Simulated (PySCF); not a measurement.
Start geometry of `C[c-]12->[Nb+2]3456789([Cl])([Cl])(<-[cH]([cH]->3[cH]->41)[cH]->52)<-[cH]1[cH]->6[cH]->7[c-]->8(C)[cH]->91` (Nb(C5H4Me)2Cl2) [radical] from GFN2-xTB (Å):
```
atom  x, y, z in Å
Nb1    0.177   -0.022    0.027
C2     0.304    0.148    2.406
C3     1.561    0.200    3.129
C4    -0.361    1.292    2.002
C5    -1.706    0.789    1.500
C6    -1.713   -0.587    1.629
C7    -0.440   -1.008    2.182
H8     2.258   -0.667    2.920
H9     1.435    0.266    4.289
H10    2.187    1.079    2.890
H11   -0.226    2.313    2.212
H12   -2.528    1.426    1.279
H13   -2.629   -1.219    1.415
H14   -0.246   -2.000    2.494
C15    0.270   -0.360   -2.431
C16    1.460   -0.861   -3.131
C17   -0.808   -1.027   -1.897
C18   -1.814   -0.110   -1.439
C19   -1.299    1.152   -1.699
C20   -0.107    1.070   -2.304
H21    2.265   -0.226   -3.114
H22    1.241   -1.114   -4.235
H23    1.762   -1.829   -2.787
H24   -0.965   -2.121   -1.993
H25   -2.750   -0.405   -1.146
H26   -1.875    2.140   -1.582
H27    0.563    1.811   -2.649
Cl28   2.063    1.508    0.013
Cl29   1.800   -1.682    0.049
```

Q: What comes out of this run: PySCF, PBE0-D3(BJ)/def2-SVP geometry optimisation, gas phase, def2 core potentials past Kr?

A: 
```
atom  x, y, z in Å
Nb1    0.013    0.062    0.013
C2     0.332    0.126    2.407
C3     1.685    0.261    3.017
C4    -0.562    1.183    2.052
C5    -1.746    0.612    1.538
C6    -1.604   -0.806    1.578
C7    -0.339   -1.097    2.123
H8     2.327   -0.576    2.708
H9     1.612    0.263    4.117
H10    2.166    1.192    2.690
H11   -0.341    2.246    2.131
H12   -2.615    1.161    1.179
H13   -2.340   -1.539    1.253
H14    0.089   -2.089    2.248
C15    0.228   -0.247   -2.409
C16    1.481   -0.685   -3.087
C17   -0.821   -1.079   -1.904
C18   -1.849   -0.237   -1.411
C19   -1.436    1.116   -1.581
C20   -0.173    1.096   -2.209
H21    2.288    0.040   -2.912
H22    1.312   -0.763   -4.174
H23    1.815   -1.659   -2.708
H24   -0.822   -2.168   -1.911
H25   -2.797   -0.568   -0.992
H26   -1.995    2.007   -1.301
H27    0.436    1.968   -2.437
Cl28   1.765    1.746    0.017
Cl29   1.774   -1.611   -0.006
```

The energy falls by 179.5 kJ/mol over 18 energy and gradient evaluations, the largest force component goes from 0.0939 to 3.8e-04 Eh/bohr, and the atoms move by 0.153 Å rms after alignment. The bond that changes most is Nb1–C19 (ends: niobium bonded to 10 C and 2 Cl; carbon bonded to 2 C, Nb and H), which shortens by 0.158 Å. Bonds longer at the end by more than 0.005 Å: 17 of 38; shorter: 19. Among the angles that change most is Nb1–C4–H11, from 131.2° to 118.0°. Among the dihedrals that turn most is C2–Nb1–C20–H27, from 59° to 35°. Rotational constants go from 642.1, 454.7, 389.8 to 645.1, 461.7, 408.6 MHz. The orientation of the end geometry is arbitrary; only internal coordinates are fixed.

The run used 305 basis functions and 144 SCF cycles in all. Hardware: one thread, Arm Neoverse V1 (aarch64), no GPU, on a shared host. Cost: 70 min, 2.4 GiB resident at most.

PBE0-D3(BJ)/def2-SVP frequencies: not computed here. ⟨S²⟩ = 0.756 (exact for a doublet: 0.75).
